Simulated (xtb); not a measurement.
Here is a job for xtb.
```
$ xtb mol.xyz --gfn 2 --json

# file mol.xyz
17

C     -0.87672670     0.24345342     1.51819403
C     -0.55370175     0.14503550     0.02301938
C     -1.51751436    -0.81736050    -0.66854879
C     -0.62795616     1.53304407    -0.62312062
C      0.86734031    -0.37620254    -0.12580056
O      1.77006440     0.42386387     0.46090879
O      1.18995166    -1.38384948    -0.69516848
H     -0.18253916     0.91720958     2.01363029
H     -1.88755873     0.62177436     1.65096005
H     -0.80942748    -0.73541171     1.98815157
H     -2.53869621    -0.45806602    -0.57080376
H     -1.44749951    -1.80722078    -0.22507995
H     -1.27334851    -0.90444702    -1.72410032
H      0.06775485     2.21469776    -0.14079788
H     -0.38309839     1.47461697    -1.68151429
H     -1.63501299     1.93093519    -0.52285011
H      2.66064960     0.05797695     0.34402125
```

What does this run give for the total energy, dipole moment, partial charges in atom order, HOMO-LUMO gap?


| Property | Value |
|---|---|
| total energy | -23.9570 Eh |
| dipole moment | 2.00 D |
| partial charges in atom order | C1 -0.11, C2 0.01, C3 -0.11, C4 -0.11, C5 0.36, O6 -0.38, O7 -0.41, H8 0.05, H9 0.05, H10 0.04, H11 0.04, H12 0.05, H13 0.05, H14 0.05, H15 0.04, H16 0.05, H17 0.33 |
| HOMO-LUMO gap | 4.85 eV |
